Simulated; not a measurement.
Results of a calculation; reference values are marked as such.
Mg3+, configuration [He] 2s2 2p5.

Code: a radial shooting solver on a logarithmic mesh with Libxc functionals. Model: non-relativistic Kohn-Sham, r2SCAN, spin-polarised, spherical densities, point nucleus; open shells are filled with parallel spins first; meta-GGA in the generalised Kohn-Sham scheme.

Energy parts (hartree):
| part | energy |
|---|---|
| total | -196.22518 |
| kinetic | 195.93783 |
| electron-nucleus | -453.84405 |
| Hartree | 76.76104 |
| exchange-correlation | -15.08000 |

Orbitals (lengths in bohr, moments of r in powers of bohr; r(max) is where P^2 peaks):
| orbital | occ. | eigenvalue (hartree) | <r^2> | <r^4> | r(max) | <1/r> |
|---|---|---|---|---|---|---|
| 1s up | 1 | -48.67924 | 0.02309 | 0.001387 | 0.08542 | 11.58 |
| 1s down | 1 | -48.61715 | 0.02302 | 0.001377 | 0.08538 | 11.60 |
| 2s up | 1 | -4.89370 | 0.5331 | 0.5196 | 0.5369 | 2.185 |
| 2s down | 1 | -4.77303 | 0.5423 | 0.5397 | 0.5397 | 2.163 |
| 2p up | 3 | -3.64427 | 0.5085 | 0.5609 | 0.4641 | 2.068 |
| 2p down | 2 | -3.50676 | 0.5246 | 0.6012 | 0.4687 | 2.044 |

The highest occupied level is 2p down at -95.424 eV. Summed over all electrons, <r^2> = 3.696 bohr^2, which gives a Langevin (diamagnetic) susceptibility term of -2.93 x 10^-6 cm^3/mol. For comparison, the ionisation energy in NIST's Atomic Spectra Database is 109.27 eV (semi-empirical). In exact Kohn-Sham theory the highest level is minus the ionisation energy, but local and semilocal functionals leave it too shallow, through self-interaction and a potential that decays too fast; potentials with the right tail come closer. The spin density at the nucleus is -0.0391 e/bohr^3 (1s -0.8893, 2s 0.8502), a Fermi contact field of -2.05 T. Virial ratio -V/T = 2.00147.

Run time: the calculation behind this needed 0.07 s of wall time on one thread (processor not recorded).
